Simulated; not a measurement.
The protactinium ion Pa+, configuration [Rn] 5f2.5 7s1.5 (fractional occupations, a model configuration).

Method: Dirac Kohn-Sham, PBE, spin-unpolarised, spherical densities, point nucleus; open shells are shared between the two j in proportion to 2j + 1; computed with a radial shooting solver on a logarithmic mesh with Libxc functionals.

Energy parts (hartree):
total: -27301.7888
kinetic: 33309.6103
electron-nucleus: -70331.6209
Hartree: 10189.2756
exchange-correlation: -469.0538

Orbitals (lengths in bohr, moments of r in powers of bohr; <r^-3> diverges for s and p1/2; r(max) is where P^2 peaks):
[
 {"orbital": "1s1/2", "occ.": "2", "eigenvalue (hartree)": "-4145.269", "r(max)": "0.008271", "<r^-3>": "-", "<r^4>": "2.070e-07"},
 {"orbital": "2s1/2", "occ.": "2", "eigenvalue (hartree)": "-771.0377", "r(max)": "0.04933", "<r^-3>": "-", "<r^4>": "0.00002827"},
 {"orbital": "2p1/2", "occ.": "2", "eigenvalue (hartree)": "-743.0269", "r(max)": "0.03532", "<r^-3>": "-", "<r^4>": "0.00001625"},
 {"orbital": "2p3/2", "occ.": "4", "eigenvalue (hartree)": "-609.7140", "r(max)": "0.04413", "<r^-3>": "33950", "<r^4>": "0.00003017"},
 {"orbital": "3s1/2", "occ.": "2", "eigenvalue (hartree)": "-193.9785", "r(max)": "0.1392", "<r^-3>": "-", "<r^4>": "0.001007"},
 {"orbital": "3p1/2", "occ.": "2", "eigenvalue (hartree)": "-181.2963", "r(max)": "0.1290", "<r^-3>": "-", "<r^4>": "0.0008569"},
 {"orbital": "3p3/2", "occ.": "4", "eigenvalue (hartree)": "-150.6682", "r(max)": "0.1465", "<r^-3>": "8381", "<r^4>": "0.001346"},
 {"orbital": "3d3/2", "occ.": "4", "eigenvalue (hartree)": "-130.5893", "r(max)": "0.1128", "<r^-3>": "1489", "<r^4>": "0.0008547"},
 {"orbital": "3d5/2", "occ.": "6", "eigenvalue (hartree)": "-124.3432", "r(max)": "0.1174", "<r^-3>": "1153", "<r^4>": "0.0009731"},
 {"orbital": "4s1/2", "occ.": "2", "eigenvalue (hartree)": "-49.16444", "r(max)": "0.3101", "<r^-3>": "-", "<r^4>": "0.02059"},
 {"orbital": "4p1/2", "occ.": "2", "eigenvalue (hartree)": "-43.47824", "r(max)": "0.3062", "<r^-3>": "-", "<r^4>": "0.02107"},
 {"orbital": "4p3/2", "occ.": "4", "eigenvalue (hartree)": "-35.53963", "r(max)": "0.3404", "<r^-3>": "2195", "<r^4>": "0.03182"},
 {"orbital": "4d3/2", "occ.": "4", "eigenvalue (hartree)": "-26.48399", "r(max)": "0.3284", "<r^-3>": "364.8", "<r^4>": "0.03371"},
 {"orbital": "4d5/2", "occ.": "6", "eigenvalue (hartree)": "-25.02056", "r(max)": "0.3383", "<r^-3>": "275.1", "<r^4>": "0.03781"},
 {"orbital": "4f5/2", "occ.": "6", "eigenvalue (hartree)": "-13.13180", "r(max)": "0.2888", "<r^-3>": "67.23", "<r^4>": "0.04150"},
 {"orbital": "4f7/2", "occ.": "8", "eigenvalue (hartree)": "-12.75461", "r(max)": "0.2931", "<r^-3>": "63.01", "<r^4>": "0.04390"},
 {"orbital": "5s1/2", "occ.": "2", "eigenvalue (hartree)": "-10.94008", "r(max)": "0.6473", "<r^-3>": "-", "<r^4>": "0.3816"},
 {"orbital": "5p1/2", "occ.": "2", "eigenvalue (hartree)": "-8.75887", "r(max)": "0.6673", "<r^-3>": "-", "<r^4>": "0.4637"},
 {"orbital": "5p3/2", "occ.": "4", "eigenvalue (hartree)": "-6.91428", "r(max)": "0.7392", "<r^-3>": "507.9", "<r^4>": "0.7084"},
 {"orbital": "5d3/2", "occ.": "4", "eigenvalue (hartree)": "-3.73471", "r(max)": "0.8030", "<r^-3>": "68.83", "<r^4>": "1.248"},
 {"orbital": "5d5/2", "occ.": "6", "eigenvalue (hartree)": "-3.46355", "r(max)": "0.8269", "<r^-3>": "51.16", "<r^4>": "1.420"},
 {"orbital": "6s1/2", "occ.": "2", "eigenvalue (hartree)": "-1.86254", "r(max)": "1.390", "<r^-3>": "-", "<r^4>": "9.545"},
 {"orbital": "6p1/2", "occ.": "2", "eigenvalue (hartree)": "-1.24551", "r(max)": "1.524", "<r^-3>": "-", "<r^4>": "15.89"},
 {"orbital": "6p3/2", "occ.": "4", "eigenvalue (hartree)": "-0.95078", "r(max)": "1.719", "<r^-3>": "77.90", "<r^4>": "27.09"},
 {"orbital": "7s1/2", "occ.": "1.5", "eigenvalue (hartree)": "-0.33588", "r(max)": "3.438", "<r^-3>": "-", "<r^4>": "406.0"},
 {"orbital": "5f5/2", "occ.": "1.07143", "eigenvalue (hartree)": "-0.28573", "r(max)": "1.112", "<r^-3>": "4.727", "<r^4>": "27.03"},
 {"orbital": "5f7/2", "occ.": "1.42857", "eigenvalue (hartree)": "-0.26098", "r(max)": "1.137", "<r^-3>": "4.255", "<r^4>": "32.75"}
]

The highest occupied level is 5f7/2 at -7.102 eV. Summed over all electrons, <r^2> = 81.91 bohr^2, which gives a Langevin (diamagnetic) susceptibility term of -64.9 x 10^-6 cm^3/mol.

Cost: the run behind this needed 0.22 s of wall time on one thread (processor not recorded).
